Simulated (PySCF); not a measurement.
This PySCF input asks for the NMR shieldings of `[Ge@@H]([CH2][SiH3])([O][SiH3])[SiH2][SiH3]`, CH14GeOSi4; the geometry comes from GFN2-xTB.

```python
import basis_set_exchange as bse
import numpy as np
from pyscf import gto, dft
from pyscf.prop import nmr

atoms = """
Si   -1.412912    1.976561   -0.285417
C    -0.627501    0.760389   -1.504926
Ge    0.243019   -0.792281   -0.605517
O    -1.080468   -1.703608    0.158250
Si   -2.609749   -2.201627    0.068427
Si    1.683816   -0.494730    1.238389
Si    3.496199    0.870908    0.756193
H    -2.018226    3.078857   -1.043645
H    -2.438822    1.326226    0.529098
H    -0.353746    2.514599    0.583890
H     0.121720    1.270228   -2.110746
H    -1.386468    0.377928   -2.187759
H     0.671303   -1.765552   -1.738448
H    -3.031838   -2.275957    1.466192
H    -2.636023   -3.504763   -0.599236
H    -3.434143   -1.245241   -0.681230
H     0.872873    0.045308    2.341127
H     2.121691   -1.820818    1.702713
H     4.393670    1.023268    1.901552
H     3.101569    2.226172    0.355225
H     4.315116    0.351076   -0.344605
"""
names = dict.fromkeys(["Si", "C", "Ge", "O", "H"], "pcSseg-1")
basis = {el: gto.basis.parse(bse.get_basis(n, elements=[el], fmt="nwchem")) for el, n in names.items()}
mol = gto.M(atom=atoms, basis=basis, charge=0, verbose=0)
mf = dft.RKS(mol, xc="PBE0")
mf.grids.level = 2
mf.grids.alignment = dft.numint.BLKSIZE   # the property module wants whole blocks of grid points
mf.conv_tol = 1e-9
mf.kernel()

calc = nmr.RKS(mf)   # GIAO
C = mf.mo_coeff
Co = C[:, mf.mo_occ > 0]
resp = mf.gen_response(singlet=True, hermi=2)
def vind(x):   # induced exchange potential for any number of trial vectors
    d = np.einsum("pi,xij,qj->xpq", C, 2 * x.reshape(-1, C.shape[1], Co.shape[1]), Co, optimize=True)
    return np.einsum("xpq,pi,qj->xij", resp(d - d.transpose(0, 2, 1)), C, Co, optimize=True).ravel()
mo1, _ = nmr.rhf.solve_mo1(calc, with_cphf=vind)
sigma = calc.kernel(mo1)
for i, s in enumerate(sigma):   # ppm
    print("%2d %-2s %9.2f" % (i, mol.atom_pure_symbol(i), np.trace(s) / 3))
```

Question: Give the expected output.

Answer: 
```
 0 Si    424.45
 1 C     188.54
 2 Ge   1304.70
 3 O     335.35
 4 Si    393.59
 5 Si    464.14
 6 Si    469.52
 7 H      27.46
 8 H      27.57
 9 H      27.70
10 H      31.75
11 H      30.91
12 H      25.36
13 H      26.57
14 H      26.66
15 H      26.66
16 H      27.91
17 H      27.99
18 H      28.19
19 H      28.25
20 H      28.31
```

These numbers come from an equivalent density-fitted implementation of the same equations, which agrees with the script to about 0.01 ppm for H and up to a few tenths of a ppm for heavy atoms, so last digits may differ.

Relativistic effects, spin–orbit coupling among them, are left out; they matter for Ge and for the light atoms bonded to it.

Size and cost of the density-fitted run: 241 basis functions, 72 s wall time on 1 thread of an Arm Neoverse V1, shared host; peak memory 1.2 GiB.
